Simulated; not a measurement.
Input (HF/def2-TZVP):

Input:
```yaml
crystal:
  periodic: [false, false, false]
  atoms:
    - {symbol: F, position_ang: [0.05224524, -0.11262813, -1.41362780]}
    - {symbol: H, position_ang: [-0.00015039, -0.21968391, -0.48950320]}
    - {symbol: F, position_ang: [-0.05488870, 0.03424499, 1.29652187]}
    - {symbol: H, position_ang: [0.02394154, 0.92513222, 1.54345662]}
basis:
  gaussian:
    orbitals: def2-TZVP
hamiltonian:
  xc: {name: HF}
relax: {f_tol: 0.003, max_steps: 100}
```

Output:

```
Functional definition: HF
integrals: 0.01 GiB planned
482 factors; their error is unknown
mean field: 0.08 GiB planned
mean field evaluation 1: about -5444.1058 eV, gradient 3.3e1 eV
mean field evaluation 2: about -5445.2974 eV, gradient 2.0e1 eV
mean field evaluation 4: about -5445.7517 eV, gradient 4.8e-1 eV
mean field evaluation 8: about -5445.8674 eV, gradient 4.6e-1 eV
mean field -5445.86757512 eV, -200.1319420441 hartree, gradient 9.1e-6 eV, S^2 0.000000; 0 other end points of the search recorded, 0 dependent functions left out
the calculation of the forces begins
reference -5445.86757512 eV, -200.1319420441 hartree; 10, 10 occupied and 64, 64 virtual orbitals, 482 factors
relax step   1: F+E_penalty+E_count = -5445.86757512 eV  Δ(F+E_penalty+E_count) = +0.000e0 eV  max|allowed force component| = 1.676e0 eV/Å  Δτ_max = 0.0000 Å  (31 SCF iters, accepted)
these checks for a lower state are left out or cut short: starts, cluster_reference, orbital_swaps, neighbouring_geometries, increment
integrals: 0.01 GiB planned
482 factors; their error is unknown
mean field: 0.08 GiB planned
mean field evaluation 16: about -5445.7762 eV, gradient 3.4e0 eV
mean field -5445.91285680 eV, -200.1336061150 hartree, gradient 1.2e-5 eV, S^2 0.000000; 0 other end points of the search recorded, 0 dependent functions left out
the calculation of the forces begins
reference -5445.91285680 eV, -200.1336061150 hartree; 10, 10 occupied and 64, 64 virtual orbitals, 482 factors
relax step   2: F+E_penalty+E_count = -5445.91285680 eV  Δ(F+E_penalty+E_count) = -4.528e-2 eV  max|allowed force component| = 4.077e-1 eV/Å  Δτ_max = 0.0468 Å  (28 SCF iters, accepted)
these checks for a lower state are left out or cut short: starts, cluster_reference, orbital_swaps, neighbouring_geometries, increment
integrals: 0.01 GiB planned
482 factors; their error is unknown
mean field: 0.08 GiB planned
mean field -5445.91828601 eV, -200.1338056348 hartree, gradient 1.0e-5 eV, S^2 0.000000; 0 other end points of the search recorded, 0 dependent functions left out
the calculation of the forces begins
reference -5445.91828601 eV, -200.1338056348 hartree; 10, 10 occupied and 64, 64 virtual orbitals, 482 factors
relax step   3: F+E_penalty+E_count = -5445.91828601 eV  Δ(F+E_penalty+E_count) = -5.429e-3 eV  max|allowed force component| = 7.453e-2 eV/Å  Δτ_max = 0.0322 Å  (28 SCF iters, accepted)
these checks for a lower state are left out or cut short: starts, cluster_reference, orbital_swaps, neighbouring_geometries, increment
integrals: 0.01 GiB planned
482 factors; their error is unknown
mean field: 0.08 GiB planned
mean field evaluation 32: about -5445.9194 eV, gradient 4.8e-1 eV
mean field -5445.91959625 eV, -200.1338537852 hartree, gradient 1.1e-5 eV, S^2 0.000000; 0 other end points of the search recorded, 0 dependent functions left out
the calculation of the forces begins
reference -5445.91959625 eV, -200.1338537852 hartree; 10, 10 occupied and 64, 64 virtual orbitals, 482 factors
relax step   4: F+E_penalty+E_count = -5445.91959625 eV  Δ(F+E_penalty+E_count) = -1.310e-3 eV  max|allowed force component| = 2.447e-2 eV/Å  Δτ_max = 0.0428 Å  (27 SCF iters, accepted)
these checks for a lower state are left out or cut short: starts, cluster_reference, orbital_swaps, neighbouring_geometries, increment
integrals: 0.01 GiB planned
482 factors; their error is unknown
mean field: 0.08 GiB planned
mean field -5445.91980658 eV, -200.1338615147 hartree, gradient 1.1e-5 eV, S^2 0.000000; 0 other end points of the search recorded, 0 dependent functions left out
the calculation of the forces begins
reference -5445.91980658 eV, -200.1338615147 hartree; 10, 10 occupied and 64, 64 virtual orbitals, 482 factors
relax step   5: F+E_penalty+E_count = -5445.91980658 eV  Δ(F+E_penalty+E_count) = -2.103e-4 eV  max|allowed force component| = 5.163e-2 eV/Å  Δτ_max = 0.0292 Å  (27 SCF iters, accepted)
these checks for a lower state are left out or cut short: starts, cluster_reference, orbital_swaps, neighbouring_geometries, increment
integrals: 0.01 GiB planned
482 factors; their error is unknown
mean field: 0.08 GiB planned
mean field -5445.91990440 eV, -200.1338651096 hartree, gradient 1.0e-5 eV, S^2 0.000000; 0 other end points of the search recorded, 0 dependent functions left out
the calculation of the forces begins
reference -5445.91990440 eV, -200.1338651096 hartree; 10, 10 occupied and 64, 64 virtual orbitals, 482 factors
relax step   6: F+E_penalty+E_count = -5445.91990440 eV  Δ(F+E_penalty+E_count) = -9.782e-5 eV  max|allowed force component| = 9.058e-3 eV/Å  Δτ_max = 0.0088 Å  (27 SCF iters, accepted)
these checks for a lower state are left out or cut short: starts, cluster_reference, orbital_swaps, neighbouring_geometries, increment
integrals: 0.01 GiB planned
482 factors; their error is unknown
mean field: 0.08 GiB planned
mean field -5445.91990815 eV, -200.1338652474 hartree, gradient 1.0e-5 eV, S^2 0.000000; 0 other end points of the search recorded, 0 dependent functions left out
the calculation of the forces begins
reference -5445.91990815 eV, -200.1338652474 hartree; 10, 10 occupied and 64, 64 virtual orbitals, 482 factors
relax step   7: F+E_penalty+E_count = -5445.91990815 eV  Δ(F+E_penalty+E_count) = -3.748e-6 eV  max|allowed force component| = 1.887e-4 eV/Å  Δτ_max = 0.0018 Å  (28 SCF iters, accepted)
integrals: 0.01 GiB planned
482 factors; their error is unknown
mean field: 0.08 GiB planned
mean field evaluation 64: about -5444.1785 eV, gradient 3.3e1 eV
mean field -5445.91990815 eV, -200.1338652474 hartree, gradient 1.0e-5 eV, S^2 0.000000; 1 other end points of the search recorded, 0 dependent functions left out
the calculation of the forces begins
reference -5445.91990815 eV, -200.1338652474 hartree; 10, 10 occupied and 64, 64 virtual orbitals, 482 factors
Total energy: -5445.91990815 eV, -200.1338652474 hartree
Atom 0 at     0.048400    -0.184748    -1.489986 Å, force    -0.000005    -0.000074    -0.000045 eV/Å
Atom 1 at     0.005178    -0.210637    -0.587620 Å, force     0.000002     0.000027     0.000020 eV/Å
Atom 2 at    -0.048451     0.105297     1.312872 Å, force     0.000011     0.000036    -0.000163 eV/Å
Atom 3 at     0.016020     0.917153     1.701582 Å, force    -0.000007     0.000011     0.000189 eV/Å
Dipole moment:     0.008387     0.376072     0.657324 e Å
```
